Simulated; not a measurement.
## Four-centre ligand exchange

Start structure (SiAsNH8, singlet), relaxed at PBE0-D4/def2-TZVP:

```xyz
11
angstrom
Si -0.5906 -0.8830 1.3431
N 1.0768 -0.5054 1.1329
H -1.3420 0.3974 1.3947
H -1.0223 -1.6922 0.1746
H -0.9304 -1.6547 2.5758
H 0.3762 0.7911 -1.2651
As -0.7174 1.2054 -2.2379
H 1.5097 0.1752 1.7368
H 1.7264 -1.2423 0.9088
H -0.1920 2.6317 -2.3191
H 0.1057 0.7768 -3.4445
```

The step: SiNH₅ ([NH2][SiH3]) + AsH₃ → SiAsH₅ ([SiH3][AsH2]) + NH₃; bonds formed: Si1–As7, N2–H6; bonds broken: Si1–N2, H6–As7. Basis: def2-TZVPP and def2-QZVPP; cores frozen in the correlated methods. Filled d shells of the heavier atoms are correlated. The def2 sets are not built for correlating such inner shells, so the correlated values are less sure here. Extrapolation: Hartree–Fock as exp(−7.88 √X), correlation as X^−2.97. Energies below are by CCSD(T) at an estimated basis limit (MP2 extrapolated from triple and quadruple zeta, plus CCSD(T) − MP2 in triple zeta).

Task: What are the electronic barrier and the energy of the step, from the start structure to the end structure? (To be estimated.)

Result: The calculation gives: Barrier 1.468 eV; step energy 0.039 eV (uphill); reverse barrier, their difference, 1.429 eV. Barrier and step energy count from the start structure, the reverse barrier from the end structure.

The saddle point: One imaginary mode of 284i cm⁻¹.
```json
{"pair": "Si1–As7", "start (Å)": "4.15", "saddle (Å)": "3.13", "end (Å)": "2.37"}
{"pair": "N2–H6", "start (Å)": "2.81", "saddle (Å)": "1.10", "end (Å)": "1.01"}
{"pair": "Si1–N2", "start (Å)": "1.72", "saddle (Å)": "1.86", "end (Å)": "3.09"}
{"pair": "H6–As7", "start (Å)": "1.52", "saddle (Å)": "2.18", "end (Å)": "3.51"}
```

Zero-point energy (harmonic, PBE0-D4): ZPE is 1.988 eV at the start and 2.043 eV at the saddle, so the barrier goes from 1.468 to 1.523 eV.

The T1 diagnostic stays at or below 0.013. The start structure is not quite a true minimum (one mode of 30i cm⁻¹).

Labels in which every atom is bracketed show which atoms are joined, not bond orders.

For scale, one of the runs: CCSD(T)/def2-TZVPP, 233 basis functions, launched by `dft run in.yaml --threads 4 --pin off --events-out ev --progress --plain --max-ram 9574MiB`. Time: 110 s of wall clock on 4 CPU threads of an Arm Neoverse V2; the host was shared. Peak host memory: 4 GiB.
